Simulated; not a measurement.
Reactions of `C[O][In]([SH])[O][SiH3]`.

Gas-phase electronic energies from the program, PBE0-D4/def2-TZVP geometries. CCSD(T)/CBS is the MP2 limit (def2-TZVPP, def2-QZVPP) plus CCSD(T) − MP2 in def2-TZVPP, frozen cores. This one scheme is used for every species. Functionals use def2-TZVPP. Open shells (•) are unrestricted, without spin–orbit coupling. def2 core potentials past Kr. For Au, In outer-core shells are correlated without core-valence functions, which leaves a few kJ/mol of doubt a bond. Each species was taken in one conformer, which may not be the lowest.

```json
{"reaction": "`C[O][In]([SH])[O][SiH3]` + HCl → `C[O][In]([SH])[Cl]` + silanol", "HF/CBS(def2) (kJ/mol)": "-85", "MP2/CBS(def2) (kJ/mol)": "-72", "r2SCAN-D4 (kJ/mol)": "-77", "CCSD(T)/CBS(def2) (kJ/mol)": "-69"}
{"reaction": "`C[O][In]([SH])[O][SiH3]` + `[SH][Au]` → `C[S][Au]` + `[OH][In]([SH])[O][SiH3]`", "HF/CBS(def2) (kJ/mol)": "-26", "MP2/CBS(def2) (kJ/mol)": "-61", "r2SCAN-D4 (kJ/mol)": "-51", "CCSD(T)/CBS(def2) (kJ/mol)": "-50"}
{"reaction": "`C[O][In]([SH])[O][SiH3]` + dimethylamine → `C[O][In]([O][SiH3])[N](C)C` + H₂S", "HF/CBS(def2) (kJ/mol)": "102", "MP2/CBS(def2) (kJ/mol)": "81", "r2SCAN-D4 (kJ/mol)": "92", "CCSD(T)/CBS(def2) (kJ/mol)": "81"}
{"reaction": "`C[O][In]([SH])[O][SiH3]` + `[SiH3]P` → `[SiH3]P[SiH3]` + `C[O][In]([OH])[SH]`", "HF/CBS(def2) (kJ/mol)": "107", "MP2/CBS(def2) (kJ/mol)": "75", "r2SCAN-D4 (kJ/mol)": "69", "CCSD(T)/CBS(def2) (kJ/mol)": "76"}
{"reaction": "`C[O][In]([SH])[O][SiH3]` → `[SiH3][O][In][SH]`• + `C[O]`•", "HF/CBS(def2) (kJ/mol)": "169", "MP2/CBS(def2) (kJ/mol)": "360", "r2SCAN-D4 (kJ/mol)": "271", "CCSD(T)/CBS(def2) (kJ/mol)": "323"}
{"reaction": "`C[O][In]([SH])[O][SiH3]` + H₂O → `[OH][In]([SH])[O][SiH3]` + CH₃OH", "HF/CBS(def2) (kJ/mol)": "-10", "MP2/CBS(def2) (kJ/mol)": "-4", "r2SCAN-D4 (kJ/mol)": "-8", "CCSD(T)/CBS(def2) (kJ/mol)": "-4"}
{"reaction": "`C[O][In]([SH])[O][SiH3]` + H₂S → `C[O][In]([SH])[SH]` + silanol", "HF/CBS(def2) (kJ/mol)": "-43", "MP2/CBS(def2) (kJ/mol)": "-49", "r2SCAN-D4 (kJ/mol)": "-51", "CCSD(T)/CBS(def2) (kJ/mol)": "-44"}
{"reaction": "`C[O][In]([SH])[O][SiH3]` → `C[O][In]([OH])[SH]` + `[SiH2]`", "HF/CBS(def2) (kJ/mol)": "343", "MP2/CBS(def2) (kJ/mol)": "362", "r2SCAN-D4 (kJ/mol)": "356", "CCSD(T)/CBS(def2) (kJ/mol)": "341"}
{"reaction": "`C[O][In]([SH])[O][SiH3]` + NH₃ → `C[O][In]([NH2])[SH]` + silanol", "HF/CBS(def2) (kJ/mol)": "44", "MP2/CBS(def2) (kJ/mol)": "36", "r2SCAN-D4 (kJ/mol)": "36", "CCSD(T)/CBS(def2) (kJ/mol)": "38"}
{"reaction": "`C[O][In]([SH])[O][SiH3]` + NH₃ → `[NH2][In]([SH])[O][SiH3]` + CH₃OH", "HF/CBS(def2) (kJ/mol)": "9", "MP2/CBS(def2) (kJ/mol)": "10", "r2SCAN-D4 (kJ/mol)": "13", "CCSD(T)/CBS(def2) (kJ/mol)": "11"}
```

Largest T1 diagnostic: 0.025, for `[SH][Au]`, so its coupled-cluster energy is less sure.

Wall-clock times of runs on species here (2 to 20 atoms): PBE0-D4/def2-TZVPP single point (22 runs), 0.2 to 15 s each on 2 to 4 threads, plus one NVIDIA H100 GPU for 2 of the runs; CCSD(T)/def2-QZVPP single point (8 runs), 0.95 to 87 s each on 2 threads, plus one NVIDIA H100 GPU for 2 of the runs; MP2/def2-QZVPP single point (14 runs), 4.3 to 42 s each on 2 to 4 threads, plus one NVIDIA H100 GPU for 5 of the runs; PBE0-D4/def2-TZVP vibrational analysis (18 runs), 0.8 s to 6.7 min each on 2 to 4 threads, plus one NVIDIA H100 GPU for one of the runs. They ran on various AMD EPYC, Arm Neoverse and Intel Xeon processors (where recorded). Some hosts and some GPUs were shared, and the program was a development build.
